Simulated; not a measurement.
The same group exchange along the group O, S, Se.

Gas-phase electronic energies from the program, PBE0-D4/def2-TZVP geometries. CCSD(T)/CBS adds triple-zeta CCSD(T) − MP2 to the extrapolated MP2 energy (def2 sets, frozen cores). This one scheme is used for every species. Functionals use def2-TZVPP. For Se outer-core shells are correlated without core-valence functions, which leaves a few kJ/mol of doubt a bond. Scalar relativity is left out up to krypton. Each species was taken in one conformer, which may not be the lowest.

```json
{"reaction": "`C=C=CO` + `BF` → `OBF` + `C=C=C`", "CCSD/CBS(def2) (kJ/mol)": "-238", "PBE-D4 (kJ/mol)": "-225", "CCSD(T)/CBS(def2) (kJ/mol)": "-236"}
{"reaction": "`C=C=CS` + `BF` → `FBS` + `C=C=C`", "CCSD/CBS(def2) (kJ/mol)": "-131", "PBE-D4 (kJ/mol)": "-130", "CCSD(T)/CBS(def2) (kJ/mol)": "-130"}
{"reaction": "`C=C=C[SeH]` + `BF` → `FB[SeH]` + `C=C=C`", "CCSD/CBS(def2) (kJ/mol)": "-120", "PBE-D4 (kJ/mol)": "-120", "CCSD(T)/CBS(def2) (kJ/mol)": "-119"}
```

Largest T1 diagnostic: 0.014, for `FBS`.

Wall-clock times of runs on species here (4 to 8 atoms): PBE0-D4/def2-TZVPP single point (8 runs), 0.3 to 3.4 s each; PBE0-D4/def2-TZVP vibrational analysis (8 runs), 2.1 s to 2.4 min each. They ran on 2 to 4 threads of Arm Neoverse V1 or Arm Neoverse V2 (where recorded). Some hosts were shared, and the program was a development build.
